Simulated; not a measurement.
`[Na][SH]` + `CS[Si]Cl` → `[Na][Cl]` + `CS[Si]S`  (redistribution)

Computed with an electronic-structure code on PBE0-D4/def2-TZVP structures; ΔE is electronic, products minus reactants. CCSD(T)/CBS is the MP2 limit (def2-TZVPP, def2-QZVPP) plus CCSD(T) − MP2 in def2-TZVPP, frozen cores. This one scheme is used for every species. For Na outer-core shells are correlated without core-valence functions, which leaves a few kJ/mol of doubt a bond. Each species was taken in one conformer, which may not be the lowest.

```tsv
level	ΔE (eV)
SCS-MP2/def2-TZVPP	-0.57
MP2/CBS(def2)	-0.58
```

What does CCSD(T)/CBS give? (Best estimate.)

Computed: -0.56 eV. The listed levels differ from it by -0.01, -0.02 eV.

Largest T1 diagnostic among the species: 0.015.

From PBE to PBE0 (25 % exact exchange), in def2-TZVPP and without D4, ΔE moves by −0.06 eV. In def2-TZVPP, CCSD(T) changes the Hartree–Fock value by +0.08 eV (the triples alone add +0.01 eV) and MP2 changes it by +0.06 eV.

CCSD(T)/CBS has its own doubt, a few kJ/mol and more with outer-core shells, so smaller differences from it don't rank the levels.

Wall-clock times of runs on species here (2 to 8 atoms): PBE0-D4/def2-TZVPP single point (4 runs), 0.4 to 3.7 s each; PBE0-D4/def2-TZVP relaxation (4 runs), 1.8 to 81 s each. They ran on 2 threads of AMD EPYC 7R13 (where recorded). Some hosts were shared, and the program was a development build.
